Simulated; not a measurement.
`C[O][Al]([OH])[O][SiH3]` + `[SH][Ge][SH]` → `C[S][Ge][SH]` + `[OH][Al]([OH])[O][SiH3]`  (substitution at a C–O bond)

Calculated with an electronic-structure code (gas phase, PBE0-D4/def2-TZVP geometries, no zero-point term in ΔE). CCSD(T)/CBS adds triple-zeta CCSD(T) − MP2 to the extrapolated MP2 energy (def2 sets, frozen cores). This one scheme is used for every species. DFT in def2-TZVPP. For Ge outer-core shells are correlated without core-valence functions, which leaves a few kJ/mol of doubt a bond. Scalar relativity is left out up to krypton. One conformer a species, not always the lowest.

CCSD(T)/CBS gives -53.0 kJ/mol.

Problem. Another level gave -44.5 kJ/mol. Which?
A. HF/def2-TZVPP
B. CCSD/def2-TZVPP
C. PBE0-D4/def2-TZVPP
D. MP2/def2-TZVPP

Solution. B. CCSD/def2-TZVPP -44.5, MP2/def2-TZVPP -56.5, HF/def2-TZVPP -31.3, PBE0-D4 -49.2 kJ/mol.

Largest T1 diagnostic among the species: 0.014.

In def2-TZVPP, CCSD(T) changes the Hartree–Fock value by −16.4 kJ/mol (the triples alone add −3.2 kJ/mol) and MP2 changes it by −25.2 kJ/mol.

CCSD(T)/CBS has its own doubt, a few kJ/mol and more with outer-core shells, so smaller differences from it don't rank the levels.

Wall-clock times of runs on species here (5 to 13 atoms): PBE0-D4/def2-TZVPP single point (4 runs), 2 to 5 s each on 2 threads, plus one NVIDIA H100 GPU for one of the runs; PBE0-D4/def2-TZVP vibrational analysis, 93 s on one NVIDIA H100 GPU, with 2 threads. The processor was AMD EPYC 7R13. The hosts and some GPUs were shared, and the program was a development build.
